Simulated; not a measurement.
Results of a calculation; reference values are marked as such.
Db2+, 103 electrons, occupied as [Hg] 5f14 6p4 6d2 7s1 7d2 (not the ground configuration). Code: a radial shooting solver on a logarithmic mesh with Libxc functionals. Model: non-relativistic Kohn-Sham, PBE, spin-polarised, spherical densities, point nucleus; open shells are filled with parallel spins first (spin-orbit coupling, left out, can overturn this in heavy ions); relativity is left out, which matters for an element this heavy.

Radial electron density D(r) = 4 pi r^2 rho(r):

| r (bohr) | D(r) (e/bohr) | spin D(r) |
|---|---|---|
| 0.001501 | 17.33 | 0.000539 |
| 0.002083 | 29.56 | 0.000936 |
| 0.002869 | 47.56 | 0.00157 |
| 0.003983 | 72.65 | 0.00261 |
| 0.005529 | 101.7 | 0.00437 |
| 0.007675 | 126.7 | 0.00774 |
| 0.01065 | 137.1 | 0.0150 |
| 0.01467 | 131.8 | 0.0302 |
| 0.02037 | 130.1 | 0.0572 |
| 0.02827 | 158.1 | 0.0850 |
| 0.03925 | 196.0 | 0.0835 |
| 0.05449 | 190.8 | 0.0694 |
| 0.07504 | 175.8 | 0.145 |
| 0.1042 | 199.8 | 0.176 |
| 0.1446 | 170.8 | -0.0250 |
| 0.2007 | 145.1 | 0.273 |
| 0.2764 | 149.3 | 0.279 |
| 0.3837 | 73.78 | 0.133 |
| 0.5327 | 61.66 | 0.874 |
| 0.7395 | 51.37 | -0.102 |
| 1.027 | 22.92 | 1.75 |
| 1.414 | 11.11 | 3.61 |
| 1.962 | 3.869 | 2.22 |
| 2.724 | 1.233 | 1.10 |
| 3.782 | 0.9073 | 0.904 |
| 5.25 | 0.4848 | 0.485 |
| 7.23 | 0.08626 | 0.0863 |
| 10.04 | 0.003257 | 0.00326 |

D(r) has 5 maxima, at r = 0.0109, 0.0446, 0.110, 0.247, 0.591 bohr, and minima at 0.0181, 0.0715, 0.187, 0.461 bohr, inside which lie 1.89, 11.37, 31.61, 61.93 electrons.

The calculation behind this took 0.3 s of wall time on one thread (processor not recorded).
